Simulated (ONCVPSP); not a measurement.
# PBEsol ONCV dataset for barium (Ba), scalar-relativistic all-electron reference.

```
Element                 : barium (Ba)
Generator               : ONCVPSP 4.0.1
Type                    : optimised norm-conserving Vanderbilt (ONCV)
Functional              : PBEsol
Relativity              : scalar-relativistic
Frozen core             : [Kr] 4d10
Valence charge          : 10
Reference configuration : 5s2 5p6 (charge +2)
Partial waves           : 5s: rc 2.15 bohr, ncon 4, nbas 8, qcut 4.3 1/bohr, 2 projectors, debl 1.8 Ha; 5p: rc 2.70 bohr, ncon 4, nbas 7, qcut 5.5 1/bohr, 2 projectors, debl 1.8 Ha; d scattering state at 0.36 Ha: rc 2.15 bohr, ncon 4, nbas 9, qcut 4.2 1/bohr, local
Local potential         : the d channel
Core correction         : Teter function, fcfact 4.5, rcfact 1.05
```

In the d channel the program set the typed energies aside and used 0.050 Ha.

All-electron outer shells of the reference configuration (PBEsol, scalar-relativistic, ld1.x):

```json
{"shell": "5p", "level (eV)": "-30.93", "outermost node (bohr)": "0.86", "outermost maximum (bohr)": "1.67"}
```

(1) Estimate the cutoffs (Ha) at which the residual kinetic energy of the hardest occupied pseudo-wave falls to 1 and 0.1 mHa per electron.

(2) What does a ghost test show?

(3) Which valence shell sets the plane-wave cutoff?

(4) Tests: 5s2 5p6 6s2; 5s2 5p6 6s1; 5s2 5p6 6s1.5; 5s1 5p6 6s2. Which has the largest error in its energy relative to the reference configuration, and how large is it?

Answers

(1) 8.6 Ha and 24 Ha.

(2) No bound ghost flagged; no localised positive-energy state flagged.

(3) 5s: 9 Ha for 1 mHa per electron, against 7 Ha for 5p.

(4) 5s1 5p6 6s2, with -24 meV (all-electron minus pseudo) on +23.56 eV.

The ONCVPSP run behind this needed 5.8 s (wall time) on one thread (processor not recorded).
